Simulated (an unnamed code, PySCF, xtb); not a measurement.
Breaking the Mg1–H2 bond in HIMg (SMILES [MgH][I]) (multiplicity 1 held, fragments rigid). Energies count from the point at 1.682 Å.
Geometry at that point (charge 0, multiplicity 1):
| atom | x (Å) | y (Å) | z (Å) |
|---|---|---|---|
| Mg | 0.0000 | 0.0000 | -2.0283 |
| H | 0.0000 | 0.0000 | -3.7107 |
| I | 0.0000 | 0.0000 | 0.5292 |

```json
[
 {"level": "GFN2-xTB", "energy at R = 5.384 Å (kcal/mol)": "85.09", "cost": "-"},
 {"level": "R-HF/3-21G", "energy at R = 5.384 Å (kcal/mol)": "143.28", "cost": "-"},
 {"level": "U-HF/LANL2DZ", "energy at R = 5.384 Å (kcal/mol)": "49.29", "cost": "-"},
 {"level": "R-HF/def2-TZVPPD", "energy at R = 5.384 Å (kcal/mol)": "132.33", "cost": "-"},
 {"level": "U-HF/def2-TZVPPD", "energy at R = 5.384 Å (kcal/mol)": "49.85", "cost": "-"},
 {"level": "R-PBE/def2-TZVPPD", "energy at R = 5.384 Å (kcal/mol)": "90.73", "cost": "×1"},
 {"level": "U-PBE/def2-TZVPPD", "energy at R = 5.384 Å (kcal/mol)": "66.33", "cost": "-"},
 {"level": "R-r2SCAN/def2-TZVPPD", "energy at R = 5.384 Å (kcal/mol)": "99.12", "cost": "×1"},
 {"level": "U-r2SCAN/def2-TZVPPD", "energy at R = 5.384 Å (kcal/mol)": "67.41", "cost": "-"},
 {"level": "U-B3LYP/LANL2DZ", "energy at R = 5.384 Å (kcal/mol)": "70.84", "cost": "-"},
 {"level": "R-B3LYP/def2-TZVPPD", "energy at R = 5.384 Å (kcal/mol)": "100.61", "cost": "×0.6"},
 {"level": "U-B3LYP/def2-TZVPPD", "energy at R = 5.384 Å (kcal/mol)": "70.34", "cost": "-"},
 {"level": "R-wB97X-V/def2-TZVPPD", "energy at R = 5.384 Å (kcal/mol)": "126.44", "cost": "×1"},
 {"level": "U-wB97X-V/def2-TZVPPD", "energy at R = 5.384 Å (kcal/mol)": "72.16", "cost": "-"},
 {"level": "R-MP2/def2-TZVPPD", "energy at R = 5.384 Å (kcal/mol)": "99.26", "cost": "-"},
 {"level": "U-MP2/def2-TZVPPD", "energy at R = 5.384 Å (kcal/mol)": "65.64", "cost": "-"},
 {"level": "R-SCS-MP2/def2-TZVPPD", "energy at R = 5.384 Å (kcal/mol)": "93.42", "cost": "-"},
 {"level": "U-SCS-MP2/def2-TZVPPD", "energy at R = 5.384 Å (kcal/mol)": "69.19", "cost": "-"},
 {"level": "R-CCSD/def2-TZVPPD", "energy at R = 5.384 Å (kcal/mol)": "74.03", "cost": "-"},
 {"level": "U-CCSD/def2-TZVPPD", "energy at R = 5.384 Å (kcal/mol)": "70.10", "cost": "-"},
 {"level": "R-CCSD(T)/def2-TZVPPD", "energy at R = 5.384 Å (kcal/mol)": "63.77", "cost": "×2"},
 {"level": "U-CCSD(T)/def2-TZVPPD", "energy at R = 5.384 Å (kcal/mol)": "70.01", "cost": "-"},
 {"level": "CASSCF(2,2)/def2-TZVPPD", "energy at R = 5.384 Å (kcal/mol)": "60.03", "cost": "-"},
 {"level": "SC-NEVPT2 on CASSCF(2,2)/def2-TZVPPD", "energy at R = 5.384 Å (kcal/mol)": "65.82", "cost": "-"},
 {"level": "FIC-NEVPT4(SD) on CASSCF(2,2)/def2-TZVPPD", "energy at R = 5.384 Å (kcal/mol)": "69.34", "cost": "-"},
 {"level": "FIC-MRCISD on CASSCF(2,2)/def2-TZVPPD", "energy at R = 5.384 Å (kcal/mol)": "68.79", "cost": "-"},
 {"level": "FIC-MRCISD+Q on CASSCF(2,2)/def2-TZVPPD", "energy at R = 5.384 Å (kcal/mol)": "70.03", "cost": "-"}
]
```

The rows run from 49.29 (U-HF/LANL2DZ) to 143.28 kcal/mol (R-HF/3-21G). In def2-TZVPPD the value moves R-HF 132.33, R-MP2 99.26, R-CCSD 74.03, R-CCSD(T) 63.77, a shift of -68.56 from R-HF to R-CCSD(T). At this long bond restricted coupled cluster breaks down: R-CCSD ends too high and R-CCSD(T) too low beside U-CCSD(T) (70.01) and FIC-MRCISD+Q (70.03), which is a failure of the method on a closed-shell reference and not the bond's true energy. The 4 U-functionals in def2-TZVPPD without D3 or D4 span 5.83, from U-PBE to U-wB97X-V.

R- and RO- levels are restricted; in cc, def2 and unpolarised 6-31G sets they are followed outwards from rest. U- levels take the lowest unrestricted solution at each point, which mixes spins at long bonds. Active spaces are followed from a long bond inwards. Levels need not reach the same state.

Frozen-core correlation. Filled d and f shells under p-block atoms count as core. Rows in 3-21G, LANL2DZ carry no dispersion term and start afresh at each structure; the Pople sets are all-electron and without relativity. LANL2DZ brings its own core potentials from Na on.

Doubts at one or more of the structures used: a restricted determinant that unrestricted orbitals would lower (R-HF/3-21G, R-HF/def2-TZVPPD, R-PBE/def2-TZVPPD, R-r2SCAN/def2-TZVPPD, R-B3LYP/def2-TZVPPD, R-wB97X-V/def2-TZVPPD, R-MP2/def2-TZVPPD, R-SCS-MP2/def2-TZVPPD, R-CCSD/def2-TZVPPD, R-CCSD(T)/def2-TZVPPD); a spin-contaminated determinant (U-HF/LANL2DZ, U-HF/def2-TZVPPD, U-PBE/def2-TZVPPD, U-r2SCAN/def2-TZVPPD, U-B3LYP/LANL2DZ, U-B3LYP/def2-TZVPPD, U-wB97X-V/def2-TZVPPD, U-MP2/def2-TZVPPD, U-SCS-MP2/def2-TZVPPD, U-CCSD/def2-TZVPPD, U-CCSD(T)/def2-TZVPPD); other coupled-cluster roots lie near (R-CCSD/def2-TZVPPD, R-CCSD(T)/def2-TZVPPD); T1 above 0.05 (R-CCSD/def2-TZVPPD, R-CCSD(T)/def2-TZVPPD).

Run with the unnamed code (Gaussian basis) for Hartree–Fock, density functionals and correlated methods; PySCF for 3-21G rows, LANL2DZ rows; xtb for the GFN methods. Each number belongs to the level named beside it. In def2 rows elements past Kr take small-core potentials, without spin–orbit coupling. The GFN methods have no spin term and hold the electronic entropy of 300 K.

Costs are rough ratios of core time to R-PBE/def2-TZVPPD (about 5 s over the structures, on one shared machine); a dash marks a level with no comparable run of its own.

The unnamed code is a quantum-chemistry and plane-wave program.
